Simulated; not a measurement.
All-electron atom: Ta4+ in [Xe] 4f14 5d1.

Method: scalar-relativistic Kohn-Sham, PBEsol, spin-polarised, spherical densities, finite nucleus; open shells are filled with parallel spins first (spin-orbit coupling, left out, can overturn this in heavy ions); Fermi nuclear charge, rms radius 5.3507 fm; computed with a radial shooting solver on a logarithmic mesh with Libxc functionals.

Energy parts (hartree):
total: -15594.6281
kinetic: 17127.2411
electron-nucleus: -38406.7041
Hartree: 5994.0643
exchange-correlation: -309.2294

Orbitals (lengths in bohr, moments of r in powers of bohr):
| orbital | occ. | eigenvalue (hartree) | <r^2> |
|---|---|---|---|
| 1s down | 1 | -2475.584 | 0.0004791 |
| 1s up | 1 | -2475.584 | 0.0004791 |
| 2s up | 1 | -426.6679 | 0.007380 |
| 2s down | 1 | -426.6660 | 0.007380 |
| 2p up | 3 | -374.2388 | 0.006085 |
| 2p down | 3 | -374.2373 | 0.006085 |
| 3s up | 1 | -98.93301 | 0.04799 |
| 3s down | 1 | -98.93255 | 0.04799 |
| 3p up | 3 | -83.33231 | 0.04868 |
| 3p down | 3 | -83.33177 | 0.04868 |
| 3d up | 5 | -65.09414 | 0.04039 |
| 3d down | 5 | -65.09296 | 0.04039 |
| 4s up | 1 | -21.39728 | 0.2378 |
| 4s down | 1 | -21.39580 | 0.2378 |
| 4p up | 3 | -16.27756 | 0.2708 |
| 4p down | 3 | -16.27616 | 0.2708 |
| 4d up | 5 | -9.71783 | 0.3176 |
| 4d down | 5 | -9.71606 | 0.3174 |
| 5s up | 1 | -4.23336 | 1.338 |
| 5s down | 1 | -4.21346 | 1.330 |
| 5p up | 3 | -2.97782 | 1.801 |
| 5p down | 3 | -2.95066 | 1.789 |
| 4f up | 7 | -2.46523 | 0.5109 |
| 4f down | 7 | -2.46047 | 0.5067 |
| 5d up | 1 | -1.52870 | 3.414 |
| 5d down | 0 | -1.49227 | 3.408 |
| 6s up | 0 | -1.35714 | 7.049 |
| 6s down | 0 | -1.32331 | 7.055 |
| 6p up | 0 | -1.05057 | 9.826 |

The highest occupied level is 5d up at -41.598 eV. The spin density at the nucleus is -5.818 e/bohr^3 (1s -0.028, 2s -0.336, 3s 0.060, 4s 0.321, 5s -5.834). Spin moment in Bohr magnetons: 1. The density falls to 0.001 e/bohr^3 at r = 3.05 bohr. For comparison, the ionisation energy in NIST's Atomic Spectra Database is 48.27 eV (semi-empirical). In exact Kohn-Sham theory the highest level is minus the ionisation energy, but local and semilocal functionals leave it too shallow, through self-interaction and a potential that decays too fast; potentials with the right tail come closer. The electron density at the nucleus is 1.393e+06 e/bohr^3 (large components only). Summed over all electrons, <r^2> = 30.09 bohr^2, which gives a Langevin (diamagnetic) susceptibility term of -23.8 x 10^-6 cm^3/mol.

Time and hardware: the run behind this took 0.39 s on one thread (processor not recorded).
